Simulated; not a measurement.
Results of a calculation; reference values are marked as such.
The protactinium ion Pa2+, configuration [Rn] 5f2 6d1.

Code: a radial shooting solver on a logarithmic mesh with Libxc functionals. Model: scalar-relativistic Kohn-Sham, AM05, spin-polarised, spherical densities, point nucleus; open shells are filled with parallel spins first (spin-orbit coupling, left out, can overturn this in heavy ions).

Energy parts (hartree):
part                       energy
total                 -27192.2739
kinetic                31869.2967
electron-nucleus      -68715.3278
Hartree                10103.2942
exchange-correlation    -449.5370

Orbitals (lengths in bohr, moments of r in powers of bohr):
orbital  occ.  eigenvalue (hartree)       <r^4>
1s down     1             -4152.254   2.072e-07
1s up       1             -4152.254   2.072e-07
2s up       1             -773.5478  0.00002854
2s down     1             -773.5471  0.00002854
2p up       3             -644.8851  0.00002576
2p down     3             -644.8845  0.00002576
3s up       1             -194.8865    0.001009
3s down     1             -194.8808    0.001009
3p up       3             -159.0928    0.001196
3p down     3             -159.0869    0.001196
3d up       5             -127.5931   0.0009216
3d down     5             -127.5882   0.0009216
4s up       1             -49.60586     0.02056
4s down     1             -49.60132     0.02056
4p up       3             -37.91290     0.02849
4p down     3             -37.90880     0.02849
4d up       5             -25.99958     0.03600
4d down     5             -25.99509     0.03598
4f up       7             -13.29805     0.04259
4f down     7             -13.29171     0.04253
5s up       1             -11.30555      0.3790
5s down     1             -11.28477      0.3776
5p up       3              -7.71382      0.6284
5p down     3              -7.68651      0.6252
5d up       5              -3.90596       1.331
5d down     5              -3.87045       1.321
6s up       1              -2.17484       9.191
6s down     1              -2.12649       9.181
6p up       3              -1.31418       21.58
6p down     3              -1.26626       21.68
5f up       2              -0.57467       18.24
7s up       0              -0.54701       273.4
6d up       1              -0.53002       120.2
5f down     0              -0.52833       19.10
7s down     0              -0.51465       311.6
6d down     0              -0.48776       137.7
7p up       0              -0.36784       729.2

The highest occupied level is 6d up at -14.423 eV. The configuration is held as typed, so some empty levels lie below it. Summed over all electrons, <r^2> = 62.13 bohr^2, which gives a Langevin (diamagnetic) susceptibility term of -49.2 x 10^-6 cm^3/mol.

The run behind this took 0.41 s of wall time on one thread (processor not recorded).
